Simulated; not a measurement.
The geometry has D2d symmetry (within 0.05 Å) and had no frequency check at the DFT level, so a distortion to lower symmetry isn't ruled out.

Species: GaSi28H36 nanodot (central Si replaced) (charge 0, multiplicity 2).

All values below come from PBE-D3(BJ)/def2-SVP. No frequencies were computed at this level.

Input:
```yaml
crystal:
  periodic: [false, false, false]
  atoms:
    - { symbol: Ga, position_ang: [0.0, 0.0, 0.0] }
    - { symbol: Si, position_ang: [-1.3575, -1.3575, 1.3575] }
    - { symbol: Si, position_ang: [-1.3575, 1.3575, -1.3575] }
    - { symbol: Si, position_ang: [1.3575, -1.3575, -1.3575] }
    - { symbol: Si, position_ang: [1.3575, 1.3575, 1.3575] }
    - { symbol: Si, position_ang: [-2.715, -2.715, 0.0] }
    - { symbol: Si, position_ang: [-2.715, 0.0, -2.715] }
    - { symbol: Si, position_ang: [-2.715, 0.0, 2.715] }
    - { symbol: Si, position_ang: [-2.715, 2.715, 0.0] }
    - { symbol: Si, position_ang: [0.0, -2.715, -2.715] }
    - { symbol: Si, position_ang: [0.0, -2.715, 2.715] }
    - { symbol: Si, position_ang: [0.0, 2.715, -2.715] }
    - { symbol: Si, position_ang: [0.0, 2.715, 2.715] }
    - { symbol: Si, position_ang: [2.715, -2.715, 0.0] }
    - { symbol: Si, position_ang: [2.715, 0.0, -2.715] }
    - { symbol: Si, position_ang: [2.715, 0.0, 2.715] }
    - { symbol: Si, position_ang: [2.715, 2.715, 0.0] }
    - { symbol: Si, position_ang: [-4.0725, -1.3575, -1.3575] }
    - { symbol: Si, position_ang: [-4.0725, 1.3575, 1.3575] }
    - { symbol: Si, position_ang: [-1.3575, -4.0725, -1.3575] }
    - { symbol: Si, position_ang: [-1.3575, -1.3575, -4.0725] }
    - { symbol: Si, position_ang: [-1.3575, 1.3575, 4.0725] }
    - { symbol: Si, position_ang: [-1.3575, 4.0725, 1.3575] }
    - { symbol: Si, position_ang: [1.3575, -4.0725, 1.3575] }
    - { symbol: Si, position_ang: [1.3575, -1.3575, 4.0725] }
    - { symbol: Si, position_ang: [1.3575, 1.3575, -4.0725] }
    - { symbol: Si, position_ang: [1.3575, 4.0725, -1.3575] }
    - { symbol: Si, position_ang: [4.0725, -1.3575, 1.3575] }
    - { symbol: Si, position_ang: [4.0725, 1.3575, -1.3575] }
    - { symbol: H, position_ang: [-3.5579, -3.5579, 0.8429] }
    - { symbol: H, position_ang: [-3.5579, 0.8429, -3.5579] }
    - { symbol: H, position_ang: [-3.5579, -0.8429, 3.5579] }
    - { symbol: H, position_ang: [-3.5579, 3.5579, -0.8429] }
    - { symbol: H, position_ang: [0.8429, -3.5579, -3.5579] }
    - { symbol: H, position_ang: [-0.8429, -3.5579, 3.5579] }
    - { symbol: H, position_ang: [-0.8429, 3.5579, -3.5579] }
    - { symbol: H, position_ang: [0.8429, 3.5579, 3.5579] }
    - { symbol: H, position_ang: [3.5579, -3.5579, -0.8429] }
    - { symbol: H, position_ang: [3.5579, -0.8429, -3.5579] }
    - { symbol: H, position_ang: [3.5579, 0.8429, 3.5579] }
    - { symbol: H, position_ang: [3.5579, 3.5579, 0.8429] }
    - { symbol: H, position_ang: [-4.9154, -2.2004, -2.2004] }
    - { symbol: H, position_ang: [-4.9154, -0.5146, -0.5146] }
    - { symbol: H, position_ang: [-4.9154, 0.5146, 0.5146] }
    - { symbol: H, position_ang: [-4.9154, 2.2004, 2.2004] }
    - { symbol: H, position_ang: [-2.2004, -4.9154, -2.2004] }
    - { symbol: H, position_ang: [-0.5146, -4.9154, -0.5146] }
    - { symbol: H, position_ang: [-2.2004, -2.2004, -4.9154] }
    - { symbol: H, position_ang: [-0.5146, -0.5146, -4.9154] }
    - { symbol: H, position_ang: [-2.2004, 2.2004, 4.9154] }
    - { symbol: H, position_ang: [-0.5146, 0.5146, 4.9154] }
    - { symbol: H, position_ang: [-2.2004, 4.9154, 2.2004] }
    - { symbol: H, position_ang: [-0.5146, 4.9154, 0.5146] }
    - { symbol: H, position_ang: [0.5146, -4.9154, 0.5146] }
    - { symbol: H, position_ang: [2.2004, -4.9154, 2.2004] }
    - { symbol: H, position_ang: [0.5146, -0.5146, 4.9154] }
    - { symbol: H, position_ang: [2.2004, -2.2004, 4.9154] }
    - { symbol: H, position_ang: [0.5146, 0.5146, -4.9154] }
    - { symbol: H, position_ang: [2.2004, 2.2004, -4.9154] }
    - { symbol: H, position_ang: [0.5146, 4.9154, -0.5146] }
    - { symbol: H, position_ang: [2.2004, 4.9154, -2.2004] }
    - { symbol: H, position_ang: [4.9154, -2.2004, 2.2004] }
    - { symbol: H, position_ang: [4.9154, -0.5146, 0.5146] }
    - { symbol: H, position_ang: [4.9154, 0.5146, -0.5146] }
    - { symbol: H, position_ang: [4.9154, 2.2004, -2.2004] }
basis:
  gaussian: { orbitals: def2-svp }
hamiltonian:
  xc: pbe
  dispersion: d3bj
relax:
  max_steps: 150
  f_tol: 0.02
scf:
  lower_state_search: light
magnetization:
  spin_polarized: true
  initial_magnetization: 1
```

Output:

```
[...]
mean field evaluation 2: about -273337.1103 eV, gradient 4.7e1 eV
mean field evaluation 4: about -273345.8267 eV, gradient 1.1e1 eV
mean field evaluation 8: about -273346.6086 eV, gradient 3.8e0 eV
mean field evaluation 16: about -273346.6810 eV, gradient 1.6e0 eV
mean field evaluation 32: about -273345.8524 eV, gradient 4.0e-6 eV
mean field evaluation 64: about -273344.7144 eV, gradient 7.3e0 eV
mean field evaluation 96: about -273345.8157 eV, gradient 8.1e-2 eV
mean field evaluation 128: about -273345.2134 eV, gradient 7.1e-1 eV
mean field evaluation 160: about -273345.7458 eV, gradient 2.6e0 eV
mean field evaluation 192: about -273345.8520 eV, gradient 1.9e-1 eV
mean field -273345.85237970 eV, -10045.2747944805 hartree, gradient 3.7e-6 eV, S^2 0.751289; 14 other end points of the search recorded, 0 dependent functions left out
reference -273345.85247321 eV, -10045.2747979170 hartree; 230, 229 occupied and 486, 487 virtual orbitals, 7931 factors
WARN: the results are in doubt because the forces break the atoms' symmetry
relax step   1: F+E_penalty+E_count = -273351.18825458 eV  Δ(F+E_penalty+E_count) = +0.000e0 eV  max|allowed force component| = 9.823e-1 eV/Å  Δτ_max = 0.0000 Å  (737 SCF iters, accepted)
these checks for a lower state are left out or cut short: starts, cluster_reference, orbital_swaps, neighbouring_geometries, increment
7931 factors; their error is unknown
mean field -273347.68793643 eV, -10045.3422499463 hartree, gradient 1.1e-5 eV, S^2 0.751568; 0 other end points of the search recorded, 0 dependent functions left out
reference -273347.68803343 eV, -10045.3422535111 hartree; 230, 229 occupied and 486, 487 virtual orbitals, 7931 factors
relax step   2: F+E_penalty+E_count = -273352.87150205 eV  Δ(F+E_penalty+E_count) = -1.683e0 eV  max|allowed force component| = 3.556e-1 eV/Å  Δτ_max = 0.1958 Å  (48 SCF iters, accepted)
these checks for a lower state are left out or cut short: starts, cluster_reference, orbital_swaps, neighbouring_geometries, increment
7931 factors; their error is unknown
mean field -273348.27819817 eV, -10045.3639416652 hartree, gradient 1.0e-5 eV, S^2 0.751579; 0 other end points of the search recorded, 0 dependent functions left out
reference -273348.27829711 eV, -10045.3639453011 hartree; 230, 229 occupied and 486, 487 virtual orbitals, 7931 factors
relax step   3: F+E_penalty+E_count = -273353.42337984 eV  Δ(F+E_penalty+E_count) = -5.519e-1 eV  max|allowed force component| = 1.428e-1 eV/Å  Δτ_max = 0.1189 Å  (41 SCF iters, accepted)
these checks for a lower state are left out or cut short: starts, cluster_reference, orbital_swaps, neighbouring_geometries, increment
7931 factors; their error is unknown
mean field -273348.44807218 eV, -10045.3701844200 hartree, gradient 2.4e-5 eV, S^2 0.751614; 0 other end points of the search recorded, 0 dependent functions left out
reference -273348.44817122 eV, -10045.3701880596 hartree; 230, 229 occupied and 486, 487 virtual orbitals, 7931 factors
relax step   4: F+E_penalty+E_count = -273353.58556671 eV  Δ(F+E_penalty+E_count) = -1.622e-1 eV  max|allowed force component| = 1.648e-1 eV/Å  Δτ_max = 0.1792 Å  (41 SCF iters, accepted)
these checks for a lower state are left out or cut short: starts, cluster_reference, orbital_swaps, neighbouring_geometries, increment
7931 factors; their error is unknown
mean field evaluation 224: about -273349.2917 eV, gradient 6.9e0 eV
mean field -273348.49599405 eV, -10045.3719455159 hartree, gradient 1.7e-5 eV, S^2 0.751676; 0 other end points of the search recorded, 0 dependent functions left out
reference -273348.49609378 eV, -10045.3719491811 hartree; 230, 229 occupied and 486, 487 virtual orbitals, 7931 factors
relax step   5: F+E_penalty+E_count = -273353.60707954 eV  Δ(F+E_penalty+E_count) = -2.151e-2 eV  max|allowed force component| = 3.178e-1 eV/Å  Δτ_max = 0.0901 Å  (42 SCF iters, accepted)
these checks for a lower state are left out or cut short: starts, cluster_reference, orbital_swaps, neighbouring_geometries, increment
7931 factors; their error is unknown
mean field -273348.53216727 eV, -10045.3732748575 hartree, gradient 1.8e-5 eV, S^2 0.751634; 0 other end points of the search recorded, 0 dependent functions left out
reference -273348.53226680 eV, -10045.3732785151 hartree; 230, 229 occupied and 486, 487 virtual orbitals, 7931 factors
relax step   6: F+E_penalty+E_count = -273353.66221939 eV  Δ(F+E_penalty+E_count) = -5.514e-2 eV  max|allowed force component| = 7.402e-2 eV/Å  Δτ_max = 0.0388 Å  (42 SCF iters, accepted)
these checks for a lower state are left out or cut short: starts, cluster_reference, orbital_swaps, neighbouring_geometries, increment
7931 factors; their error is unknown
mean field -273348.53919460 eV, -10045.3735331071 hartree, gradient 2.3e-5 eV, S^2 0.751645; 0 other end points of the search recorded, 0 dependent functions left out
reference -273348.53929418 eV, -10045.3735367665 hartree; 230, 229 occupied and 486, 487 virtual orbitals, 7931 factors
relax step   7: F+E_penalty+E_count = -273353.66765392 eV  Δ(F+E_penalty+E_count) = -5.435e-3 eV  max|allowed force component| = 2.910e-2 eV/Å  Δτ_max = 0.0103 Å  (41 SCF iters, accepted)
these checks for a lower state are left out or cut short: starts, cluster_reference, orbital_swaps, neighbouring_geometries, increment
7931 factors; their error is unknown
mean field evaluation 256: about -273348.5397 eV, gradient 2.2e-5 eV
mean field -273348.53970101 eV, -10045.3735517171 hartree, gradient 2.1e-5 eV, S^2 0.751663; 0 other end points of the search recorded, 0 dependent functions left out
reference -273348.53980055 eV, -10045.3735553753 hartree; 230, 229 occupied and 486, 487 virtual orbitals, 7931 factors
relax step   8: F+E_penalty+E_count = -273353.66939759 eV  Δ(F+E_penalty+E_count) = -1.744e-3 eV  max|allowed force component| = 2.071e-2 eV/Å  Δτ_max = 0.0105 Å  (41 SCF iters, accepted)
these checks for a lower state are left out or cut short: starts, cluster_reference, orbital_swaps, neighbouring_geometries, increment
7931 factors; their error is unknown
mean field -273348.54301637 eV, -10045.3736735544 hartree, gradient 2.3e-5 eV, S^2 0.751675; 0 other end points of the search recorded, 0 dependent functions left out
reference -273348.54311603 eV, -10045.3736772171 hartree; 230, 229 occupied and 486, 487 virtual orbitals, 7931 factors
relax step   9: F+E_penalty+E_count = -273353.67146793 eV  Δ(F+E_penalty+E_count) = -2.070e-3 eV  max|allowed force component| = 1.538e-2 eV/Å  Δτ_max = 0.0164 Å  (40 SCF iters, accepted)
7931 factors; their error is unknown
mean field evaluation 288: about -273348.5430 eV, gradient 5.3e-4 eV
mean field evaluation 320: about -273348.1821 eV, gradient 3.2e-3 eV
mean field evaluation 352: about -273348.4043 eV, gradient 7.0e-1 eV
mean field evaluation 384: about -273348.2232 eV, gradient 7.6e-1 eV
mean field -273348.54301637 eV, -10045.3736735544 hartree, gradient 2.4e-5 eV, S^2 0.751675; 9 other end points of the search recorded, 0 dependent functions left out
reference -273348.54311603 eV, -10045.3736772171 hartree; 230, 229 occupied and 486, 487 virtual orbitals, 7931 factors
Total energy: -273353.67156760 eV, -10045.5621443358 hartree
Atom 0 at     0.000000     0.000000     0.000000 Å, force     0.000001     0.000000    -0.000000 eV/Å
Atom 1 at    -1.453539    -1.302514     1.453539 Å, force     0.007647    -0.010985    -0.007648 eV/Å
Atom 2 at    -1.453539     1.302514    -1.453539 Å, force     0.007647     0.010985     0.007648 eV/Å
Atom 3 at     1.453539    -1.302515    -1.453539 Å, force    -0.007648    -0.010985     0.007648 eV/Å
Atom 4 at     1.453539     1.302515     1.453539 Å, force    -0.007648     0.010985    -0.007648 eV/Å
Atom 5 at    -2.746941    -2.656188     0.009954 Å, force    -0.010208     0.002723    -0.000149 eV/Å
Atom 6 at    -2.819196    -0.024937    -2.819196 Å, force    -0.005173    -0.015385    -0.005173 eV/Å
Atom 7 at    -2.819196     0.024937     2.819196 Å, force    -0.005173     0.015385     0.005173 eV/Å
Atom 8 at    -2.746941     2.656188    -0.009954 Å, force    -0.010208    -0.002723     0.000149 eV/Å
Atom 9 at     0.009954    -2.656188    -2.746941 Å, force    -0.000148     0.002723    -0.010208 eV/Å
Atom 10 at    -0.009954    -2.656188     2.746941 Å, force     0.000149     0.002723     0.010208 eV/Å
Atom 11 at    -0.009954     2.656188    -2.746941 Å, force     0.000149    -0.002723    -0.010208 eV/Å
Atom 12 at     0.009954     2.656188     2.746941 Å, force    -0.000148    -0.002723     0.010208 eV/Å
Atom 13 at     2.746941    -2.656188    -0.009954 Å, force     0.010208     0.002723     0.000148 eV/Å
Atom 14 at     2.819196     0.024937    -2.819196 Å, force     0.005173     0.015384    -0.005173 eV/Å
Atom 15 at     2.819196    -0.024937     2.819196 Å, force     0.005173    -0.015384     0.005173 eV/Å
Atom 16 at     2.746941     2.656188     0.009954 Å, force     0.010208    -0.002723    -0.000148 eV/Å
Atom 17 at    -4.131538    -1.465501    -1.488469 Å, force     0.002931     0.000453     0.000563 eV/Å
Atom 18 at    -4.131538     1.465501     1.488469 Å, force     0.002931    -0.000453    -0.000563 eV/Å
Atom 19 at    -1.454919    -3.984620    -1.454919 Å, force     0.005925     0.001610     0.005925 eV/Å
Atom 20 at    -1.488469    -1.465501    -4.131538 Å, force     0.000563     0.000453     0.002931 eV/Å
Atom 21 at    -1.488469     1.465501     4.131538 Å, force     0.000563    -0.000453    -0.002931 eV/Å
Atom 22 at    -1.454919     3.984620     1.454919 Å, force     0.005925    -0.001610    -0.005925 eV/Å
Atom 23 at     1.454919    -3.984619     1.454919 Å, force    -0.005925     0.001609    -0.005925 eV/Å
Atom 24 at     1.488469    -1.465501     4.131538 Å, force    -0.000563     0.000453    -0.002931 eV/Å
Atom 25 at     1.488469     1.465501    -4.131538 Å, force    -0.000563    -0.000453     0.002931 eV/Å
Atom 26 at     1.454919     3.984619    -1.454919 Å, force    -0.005925    -0.001609     0.005925 eV/Å
Atom 27 at     4.131538    -1.465501     1.488469 Å, force    -0.002931     0.000453    -0.000563 eV/Å
Atom 28 at     4.131538     1.465501    -1.488469 Å, force    -0.002931    -0.000453     0.000563 eV/Å
Atom 29 at    -3.622670    -3.567714     0.843266 Å, force     0.000768    -0.001459     0.005127 eV/Å
Atom 30 at    -3.704801     0.820950    -3.704801 Å, force    -0.001131    -0.000328    -0.001131 eV/Å
Atom 31 at    -3.704801    -0.820950     3.704801 Å, force    -0.001131     0.000328     0.001131 eV/Å
Atom 32 at    -3.622670     3.567714    -0.843266 Å, force     0.000768     0.001459    -0.005127 eV/Å
Atom 33 at     0.843266    -3.567714    -3.622670 Å, force     0.005127    -0.001459     0.000768 eV/Å
Atom 34 at    -0.843266    -3.567714     3.622670 Å, force    -0.005127    -0.001459    -0.000768 eV/Å
Atom 35 at    -0.843266     3.567714    -3.622670 Å, force    -0.005127     0.001459     0.000768 eV/Å
Atom 36 at     0.843266     3.567714     3.622670 Å, force     0.005127     0.001459    -0.000768 eV/Å
Atom 37 at     3.622670    -3.567714    -0.843266 Å, force    -0.000768    -0.001459    -0.005127 eV/Å
Atom 38 at     3.704801    -0.820950    -3.704801 Å, force     0.001131     0.000328    -0.001131 eV/Å
Atom 39 at     3.704801     0.820950     3.704801 Å, force     0.001131    -0.000328     0.001131 eV/Å
Atom 40 at     3.622670     3.567714     0.843266 Å, force    -0.000768     0.001459     0.005127 eV/Å
Atom 41 at    -4.751032    -2.494894    -2.404641 Å, force     0.000220    -0.000982    -0.001118 eV/Å
Atom 42 at    -5.248665    -0.732894    -0.797459 Å, force    -0.000286     0.000909     0.003673 eV/Å
Atom 43 at    -5.248665     0.732894     0.797459 Å, force    -0.000286    -0.000909    -0.003673 eV/Å
Atom 44 at    -4.751032     2.494894     2.404641 Å, force     0.000220     0.000982     0.001118 eV/Å
Atom 45 at    -2.428608    -4.607725    -2.428608 Å, force    -0.002764     0.001448    -0.002764 eV/Å
Atom 46 at    -0.744642    -5.103159    -0.744642 Å, force    -0.002302    -0.003891    -0.002302 eV/Å
Atom 47 at    -2.404641    -2.494894    -4.751033 Å, force    -0.001118    -0.000982     0.000220 eV/Å
Atom 48 at    -0.797459    -0.732894    -5.248665 Å, force     0.003673     0.000909    -0.000286 eV/Å
Atom 49 at    -2.404641     2.494894     4.751033 Å, force    -0.001118     0.000982    -0.000220 eV/Å
Atom 50 at    -0.797459     0.732894     5.248665 Å, force     0.003673    -0.000909     0.000286 eV/Å
Atom 51 at    -2.428608     4.607725     2.428608 Å, force    -0.002764    -0.001448     0.002764 eV/Å
Atom 52 at    -0.744642     5.103159     0.744642 Å, force    -0.002302     0.003891     0.002302 eV/Å
Atom 53 at     0.744642    -5.103159     0.744642 Å, force     0.002302    -0.003892     0.002302 eV/Å
Atom 54 at     2.428608    -4.607724     2.428608 Å, force     0.002764     0.001448     0.002764 eV/Å
Atom 55 at     0.797459    -0.732894     5.248665 Å, force    -0.003673     0.000909     0.000286 eV/Å
Atom 56 at     2.404640    -2.494894     4.751032 Å, force     0.001118    -0.000982    -0.000220 eV/Å
Atom 57 at     0.797459     0.732894    -5.248665 Å, force    -0.003673    -0.000909    -0.000286 eV/Å
Atom 58 at     2.404640     2.494894    -4.751032 Å, force     0.001118     0.000982     0.000220 eV/Å
Atom 59 at     0.744642     5.103159    -0.744642 Å, force     0.002302     0.003892    -0.002302 eV/Å
Atom 60 at     2.428608     4.607724    -2.428608 Å, force     0.002764    -0.001448    -0.002764 eV/Å
Atom 61 at     4.751032    -2.494894     2.404640 Å, force    -0.000220    -0.000982     0.001118 eV/Å
Atom 62 at     5.248665    -0.732894     0.797459 Å, force     0.000286     0.000909    -0.003673 eV/Å
Atom 63 at     5.248665     0.732894    -0.797459 Å, force     0.000286    -0.000909     0.003673 eV/Å
Atom 64 at     4.751032     2.494894    -2.404640 Å, force    -0.000220     0.000982    -0.001118 eV/Å
Dipole moment:    -0.000001    -0.000000     0.000000 e Å
```

Cost: around 2.9 core-hours (rough).
